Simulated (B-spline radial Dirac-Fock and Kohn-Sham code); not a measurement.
Method: multi-electron Dirac-Fock with separately optimised hole states, Breit and Lamb-shift corrections added in first order. Computed with a radial atomic solver. The model has no electron correlation.

Question: An atom or ion in its tabulated ground configuration has these computed binding energies (the last is its least bound level). Which is it?

```tsv
level	binding energy (eV)
3s	7466.2
4p1/2	1845.9
4p3/2	1448.3
5s	494.9
5p1/2	409.1
6s	85.75
5f	24.12
```

Answer: Md²⁺: Z = 101 with 99 electrons, [Rn] 5f13.
